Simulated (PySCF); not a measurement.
**Finite-field polarisability of Pb²⁺ (lead, charge +2)**

[Xe] 4f14 5d10 6s2, closed-shell 1S. All numbers are calculated (PySCF 2.14, scalar relativity through the core potential, in aug-cc-pVDZ-PP with ECP60MDF). Frozen: 5s2 5p6 5d10. Energy changes in a uniform field (μhartree):

| axis | F (au) | HF | MP2 | CCSD | CCSD(T) |
| --- | --- | --- | --- | --- | --- |
| x | 0.0036 | -98.823 | -96.622 | -95.464 | -95.464 |
| x | 0.0072 | -395.321 | -386.521 | -381.889 | -381.889 |

Q: Derive α along x at CCSD(T) from the two fields.

A: With ΔE = −αF²/2 − γF⁴/24, α = −(16 ΔE(F) − ΔE(2F))/(6F²) = 14.73 bohr³.

Q: And the mean polarisability at each level?

A: HF 15.25, MP2 14.91, CCSD 14.73, CCSD(T) 14.73 bohr³.

A double-zeta set is small for polarisabilities.
